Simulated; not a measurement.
The multiplicity was assumed; other spin states weren't computed. def2 core potentials replace the inner electrons of Mo. The geometry has D3 symmetry (within 0.05 Å) and had no frequency check at the DFT level, so a distortion to lower symmetry isn't ruled out.

Species: Mo2(CH3)6 (charge 0, multiplicity 1).

Method: PBE-D3(BJ)/def2-SVP. No frequencies were computed at this level.

Input:
```yaml
crystal:
  periodic: [false, false, false]
  atoms:
    - { symbol: Mo, position_ang: [0.001837, -0.001073, 1.210303] }
    - { symbol: Mo, position_ang: [-0.002048, 0.001053, -1.21052] }
    - { symbol: C, position_ang: [2.064512, -0.240298, 1.650916] }
    - { symbol: H, position_ang: [2.286826, -1.319998, 1.590904] }
    - { symbol: H, position_ang: [2.277729, 0.081172, 2.687783] }
    - { symbol: H, position_ang: [2.783755, 0.272371, 0.998955] }
    - { symbol: C, position_ang: [-0.823188, 1.903297, 1.656264] }
    - { symbol: H, position_ang: [-1.203129, 1.925936, 2.695013] }
    - { symbol: H, position_ang: [-1.630552, 2.269038, 1.008496] }
    - { symbol: H, position_ang: [-0.000935, 2.637078, 1.59278] }
    - { symbol: C, position_ang: [-1.23506, -1.668553, 1.653797] }
    - { symbol: H, position_ang: [-1.147636, -2.549755, 1.004916] }
    - { symbol: H, position_ang: [-2.282013, -1.324211, 1.591138] }
    - { symbol: H, position_ang: [-1.064226, -2.010302, 2.692042] }
    - { symbol: C, position_ang: [0.823022, 1.90664, -1.652042] }
    - { symbol: H, position_ang: [1.629713, 2.27138, -1.002835] }
    - { symbol: H, position_ang: [0.000887, 2.640609, -1.588681] }
    - { symbol: H, position_ang: [1.204295, 1.930607, -2.690274] }
    - { symbol: C, position_ang: [-2.064884, -0.23638, -1.650828] }
    - { symbol: H, position_ang: [-2.290114, -1.315086, -1.585705] }
    - { symbol: H, position_ang: [-2.276583, 0.08059, -2.689404] }
    - { symbol: H, position_ang: [-2.783085, 0.281432, -1.001745] }
    - { symbol: C, position_ang: [1.235424, -1.664726, -1.657848] }
    - { symbol: H, position_ang: [1.060209, -2.007358, -2.695065] }
    - { symbol: H, position_ang: [1.153027, -2.545679, -1.007968] }
    - { symbol: H, position_ang: [2.281916, -1.317786, -1.600392] }
basis:
  gaussian: { orbitals: def2-svp }
hamiltonian:
  xc: pbe
  dispersion: d3bj
relax:
  max_steps: 150
```

Output:

```
Functional definition: PBE
2598 factors; their error is unknown
mean field evaluation 1: about -10176.9940 eV, gradient 1.2e2 eV
mean field evaluation 2: about -10091.4199 eV, gradient 2.0e2 eV
mean field evaluation 4: about -10213.5144 eV, gradient 1.2e1 eV
mean field evaluation 8: about -10213.9441 eV, gradient 3.5e-1 eV
mean field evaluation 16: about -10213.8398 eV, gradient 1.3e-2 eV
mean field -10213.83975941 eV, -375.3516879690 hartree, gradient 1.7e-5 eV, S^2 0.000000; 0 other end points of the search recorded, 0 dependent functions left out
reference -10213.83983924 eV, -375.3516909027 hartree; 41, 41 occupied and 195, 195 virtual orbitals, 2598 factors
relax step   1: F+E_penalty+E_count = -10214.70051511 eV  Δ(F+E_penalty+E_count) = +0.000e0 eV  max|allowed force component| = 2.967e0 eV/Å  Δτ_max = 0.0000 Å  (37 SCF iters, accepted)
these checks for a lower state are left out or cut short: starts, cluster_reference, orbital_swaps, neighbouring_geometries, increment
2598 factors; their error is unknown
mean field evaluation 32: about -10214.0029 eV, gradient 1.9e-5 eV
mean field -10214.00286136 eV, -375.3576818552 hartree, gradient 1.9e-5 eV, S^2 0.000000; 0 other end points of the search recorded, 0 dependent functions left out
reference -10214.00294319 eV, -375.3576848623 hartree; 41, 41 occupied and 195, 195 virtual orbitals, 2598 factors
relax step   2: F+E_penalty+E_count = -10214.93565083 eV  Δ(F+E_penalty+E_count) = -2.351e-1 eV  max|allowed force component| = 5.105e0 eV/Å  Δτ_max = 0.1939 Å  (39 SCF iters, accepted)
these checks for a lower state are left out or cut short: starts, cluster_reference, orbital_swaps, neighbouring_geometries, increment
2598 factors; their error is unknown
mean field -10214.37594793 eV, -375.3713925337 hartree, gradient 1.8e-5 eV, S^2 0.000000; 0 other end points of the search recorded, 0 dependent functions left out
reference -10214.37602875 eV, -375.3713955038 hartree; 41, 41 occupied and 195, 195 virtual orbitals, 2598 factors
relax step   3: F+E_penalty+E_count = -10215.29691475 eV  Δ(F+E_penalty+E_count) = -3.613e-1 eV  max|allowed force component| = 5.449e-1 eV/Å  Δτ_max = 0.0871 Å  (40 SCF iters, accepted)
these checks for a lower state are left out or cut short: starts, cluster_reference, orbital_swaps, neighbouring_geometries, increment
2598 factors; their error is unknown
mean field -10214.38578093 eV, -375.3717538898 hartree, gradient 1.7e-5 eV, S^2 0.000000; 0 other end points of the search recorded, 0 dependent functions left out
reference -10214.38586182 eV, -375.3717568624 hartree; 41, 41 occupied and 195, 195 virtual orbitals, 2598 factors
relax step   4: F+E_penalty+E_count = -10215.30764812 eV  Δ(F+E_penalty+E_count) = -1.073e-2 eV  max|allowed force component| = 1.105e-1 eV/Å  Δτ_max = 0.0358 Å  (35 SCF iters, accepted)
these checks for a lower state are left out or cut short: starts, cluster_reference, orbital_swaps, neighbouring_geometries, increment
2598 factors; their error is unknown
mean field -10214.38799509 eV, -375.3718352588 hartree, gradient 2.2e-5 eV, S^2 0.000000; 0 other end points of the search recorded, 0 dependent functions left out
reference -10214.38807627 eV, -375.3718382419 hartree; 41, 41 occupied and 195, 195 virtual orbitals, 2598 factors
relax step   5: F+E_penalty+E_count = -10215.31432093 eV  Δ(F+E_penalty+E_count) = -6.673e-3 eV  max|allowed force component| = 6.933e-2 eV/Å  Δτ_max = 0.0524 Å  (34 SCF iters, accepted)
these checks for a lower state are left out or cut short: starts, cluster_reference, orbital_swaps, neighbouring_geometries, increment
2598 factors; their error is unknown
mean field -10214.39230260 eV, -375.3719935568 hartree, gradient 2.3e-5 eV, S^2 0.000000; 0 other end points of the search recorded, 0 dependent functions left out
reference -10214.39238417 eV, -375.3719965544 hartree; 41, 41 occupied and 195, 195 virtual orbitals, 2598 factors
relax step   6: F+E_penalty+E_count = -10215.31948882 eV  Δ(F+E_penalty+E_count) = -5.168e-3 eV  max|allowed force component| = 7.663e-2 eV/Å  Δτ_max = 0.0749 Å  (33 SCF iters, accepted)
these checks for a lower state are left out or cut short: starts, cluster_reference, orbital_swaps, neighbouring_geometries, increment
2598 factors; their error is unknown
mean field evaluation 64: about -10214.4980 eV, gradient 2.4e-2 eV
mean field -10214.39492684 eV, -375.3720899959 hartree, gradient 2.0e-5 eV, S^2 0.000000; 0 other end points of the search recorded, 0 dependent functions left out
reference -10214.39500871 eV, -375.3720930044 hartree; 41, 41 occupied and 195, 195 virtual orbitals, 2598 factors
relax step   7: F+E_penalty+E_count = -10215.32135723 eV  Δ(F+E_penalty+E_count) = -1.868e-3 eV  max|allowed force component| = 4.433e-2 eV/Å  Δτ_max = 0.0547 Å  (34 SCF iters, accepted)
these checks for a lower state are left out or cut short: starts, cluster_reference, orbital_swaps, neighbouring_geometries, increment
2598 factors; their error is unknown
mean field -10214.39579558 eV, -375.3721219215 hartree, gradient 1.8e-5 eV, S^2 0.000000; 0 other end points of the search recorded, 0 dependent functions left out
reference -10214.39587754 eV, -375.3721249333 hartree; 41, 41 occupied and 195, 195 virtual orbitals, 2598 factors
relax step   8: F+E_penalty+E_count = -10215.32173316 eV  Δ(F+E_penalty+E_count) = -3.759e-4 eV  max|allowed force component| = 3.132e-2 eV/Å  Δτ_max = 0.0165 Å  (36 SCF iters, accepted)
these checks for a lower state are left out or cut short: starts, cluster_reference, orbital_swaps, neighbouring_geometries, increment
2598 factors; their error is unknown
mean field -10214.39613296 eV, -375.3721343199 hartree, gradient 1.7e-5 eV, S^2 0.000000; 0 other end points of the search recorded, 0 dependent functions left out
reference -10214.39621496 eV, -375.3721373334 hartree; 41, 41 occupied and 195, 195 virtual orbitals, 2598 factors
relax step   9: F+E_penalty+E_count = -10215.32190396 eV  Δ(F+E_penalty+E_count) = -1.708e-4 eV  max|allowed force component| = 6.716e-3 eV/Å  Δτ_max = 0.0087 Å  (37 SCF iters, accepted)
2598 factors; their error is unknown
mean field evaluation 96: about -10214.3956 eV, gradient 4.3e-1 eV
mean field -10214.39613296 eV, -375.3721343199 hartree, gradient 5.3e-5 eV, S^2 0.000000; 1 other end points of the search recorded, 0 dependent functions left out
reference -10214.39621496 eV, -375.3721373334 hartree; 41, 41 occupied and 195, 195 virtual orbitals, 2598 factors
Total energy: -10215.32198596 eV, -375.4061587901 hartree
Atom 0 at     0.001176    -0.001112     1.088735 Å, force     0.002855     0.003314    -0.002775 eV/Å
Atom 1 at    -0.000885     0.001137    -1.088749 Å, force    -0.006483     0.000228     0.002789 eV/Å
Atom 2 at     2.082749    -0.108555     1.448791 Å, force     0.004009     0.000455     0.001551 eV/Å
Atom 3 at     2.297265    -1.203136     1.476845 Å, force    -0.000933     0.001042     0.000909 eV/Å
Atom 4 at     2.281428     0.304566     2.465512 Å, force    -0.001841    -0.002483    -0.006710 eV/Å
Atom 5 at     2.777811     0.360430     0.723989 Å, force    -0.001190    -0.000682     0.002027 eV/Å
Atom 6 at    -0.945124     1.855154     1.453438 Å, force    -0.005577     0.000947     0.003647 eV/Å
Atom 7 at    -1.399265     1.818583     2.471421 Å, force     0.002076     0.001151    -0.006213 eV/Å
Atom 8 at    -1.701129     2.223633     0.731555 Å, force     0.001447    -0.001012     0.001858 eV/Å
Atom 9 at    -0.104683     2.588502     1.480392 Å, force    -0.000081    -0.002446     0.000648 eV/Å
Atom 10 at    -1.131671    -1.750248     1.450826 Å, force     0.000025    -0.004130     0.003373 eV/Å
Atom 11 at    -1.074799    -2.587048     0.726295 Å, force     0.000389     0.001983     0.001722 eV/Å
Atom 12 at    -2.186962    -1.389363     1.482201 Å, force     0.001337     0.000819     0.000756 eV/Å
Atom 13 at    -0.869634    -2.128135     2.466898 Å, force    -0.002423     0.001093    -0.005943 eV/Å
Atom 14 at     0.945290     1.858121    -1.449906 Å, force     0.006355     0.000714    -0.003935 eV/Å
Atom 15 at     1.701187     2.225461    -0.727335 Å, force    -0.001392    -0.001018    -0.001844 eV/Å
Atom 16 at     0.104911     2.591570    -1.475979 Å, force    -0.000044    -0.002762    -0.000617 eV/Å
Atom 17 at     1.399628     1.822938    -2.467848 Å, force    -0.001780     0.001841     0.005978 eV/Å
Atom 18 at    -2.082486    -0.106320    -1.448759 Å, force    -0.003818     0.001702    -0.002189 eV/Å
Atom 19 at    -2.296706    -1.200925    -1.478262 Å, force     0.001395     0.001306    -0.000730 eV/Å
Atom 20 at    -2.281353     0.308082    -2.464922 Å, force     0.001672    -0.002377     0.006716 eV/Å
Atom 21 at    -2.777651     0.361498    -0.723301 Å, force     0.001259    -0.000688    -0.001994 eV/Å
Atom 22 at     1.131110    -1.747826    -1.454405 Å, force     0.001767    -0.003127    -0.002465 eV/Å
Atom 23 at     0.869068    -2.123966    -2.471124 Å, force     0.001984     0.001891     0.006174 eV/Å
Atom 24 at     1.073902    -2.585805    -0.731260 Å, force    -0.000324     0.001951    -0.001761 eV/Å
Atom 25 at     2.186520    -1.387240    -1.485049 Å, force    -0.000685     0.000289    -0.000970 eV/Å
Dipole moment:     0.000071    -0.000184     0.000007 e Å
```

Cost: about 3 core-minutes (a rough figure).
